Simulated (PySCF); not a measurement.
Stepwise substitution at one centre (Sn OCH3-C2H5). Gas-phase values, no solvent. One relaxed conformer stands for each flexible species; it need not be the lowest. Strings in code marks are SMILES.

The HOMO–LUMO gap from two functionals at the same geometries (PBE0-D4/def2-SVP), both in PySCF: PBE-D3(BJ)/def2-TZVP and PBE0-D4/def2-TZVP. 

```
species                                                          PBE0-D4/def2-TZVP (eV)
---------------------------------------------------------------  ----------------------
0 of 4 OCH3 replaced by C2H5                                                       6.30
1 of 4 OCH3 replaced by C2H5                                                       6.69
2 of 4 OCH3 replaced by C2H5 (`[O]([Sn]([CH2]C)([CH2]C)[O]C)C`)                    7.08
4 of 4 OCH3 replaced by C2H5                                                       7.63
```

Task: What does PBE-D3(BJ)/def2-TZVP give for each?

Result: 
- 0 of 4 OCH3 replaced by C2H5: 3.69
- 1 of 4 OCH3 replaced by C2H5: 4.17
- 2 of 4 OCH3 replaced by C2H5 (`[O]([Sn]([CH2]C)([CH2]C)[O]C)C`): 4.63
- 4 of 4 OCH3 replaced by C2H5: 5.66
Over these rows, drawn at random from the members with no instability flagged (it was tested for open shells, ions and some series alone), PBE minus PBE0-D4: mean -2.39 eV, from -2.61 eV to -1.97 eV.
